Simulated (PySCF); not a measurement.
**Shieldings and the share of exact exchange**

Molecule: `[NH2][GeH2][CH2]C=C`, C$_{3}$H$_{9}$GeN.

Bonds (- single, = double, # triple, : aromatic): C1=C2 1.336 Å, C2-C3 1.489 Å, C3-Ge4 1.966 Å, Ge4-N5 1.843 Å. C1 carries H6, H7; C2 carries H8; C3 carries H9, H10; Ge4 carries H11, H12; N5 carries H13, H14. H6 is cis to C3; H7 is trans to C3.

GIAO shieldings (ppm, equivalent atoms averaged) in PySCF 2.14.0 with density-fitted response routines on the PBE0-D3(BJ)/def2-SVP geometry, basis pcSseg-1, gas phase, non-relativistic:

| functional | exact exchange (%) | σ(C3) | σ(Ge4) | σ(N5) |
| --- | --- | --- | --- | --- |
| BLYP | 0 | 146.7 | 1303.8 | 255.3 |
| BP86 | 0 | 152.1 | 1316.6 | 258.8 |
| PBE | 0 | 152.6 | 1323.2 | 260.1 |
| PBE0 | 25 | 160.2 | 1387.9 | 267.3 |
| mPW1PW91 | 25 | 159.4 | 1381.9 | 265.9 |
| BHandHLYP | 50 | 161.7 | 1433.5 | 269.9 |
| HF | 100 | 174.1 | 1554.3 | 279.2 |

Task: Fit each shielding as a line in the percentage of exact exchange.

Result: σ(C3) = 151.5 + 0.23 x (rms 2.4 ppm); σ(Ge4) = 1317.7 + 2.39 x (rms 7.3 ppm); σ(N5) = 259.2 + 0.21 x (rms 2.0 ppm). The functionals also differ in their semilocal parts, which the line can't hold; Hartree–Fock has no correlation at all.

Task: What does the line predict for B3LYP (20 %), and what does the run give?

Result: σ(C3): 156.1 predicted, 153.4 computed; σ(Ge4): 1365.5 predicted, 1356.3 computed; σ(N5): 263.4 predicted, 261.9 computed ppm.

Time and hardware: 8 timed runs behind this (inputs of 14 atoms) needed 12 to 26 s of wall time each (median 18 s), on one thread of Arm Neoverse V1 or Arm Neoverse V2. Of these: HF/pcSseg-1 NMR shielding, 12 s; BHandHLYP/pcSseg-1 NMR shielding, 17 s; BLYP/pcSseg-1 NMR shielding, 22 s; BP86/pcSseg-1 NMR shielding, 26 s. The times give a sense of scale, and aren't a controlled comparison. The hosts were shared, so the times are rough.
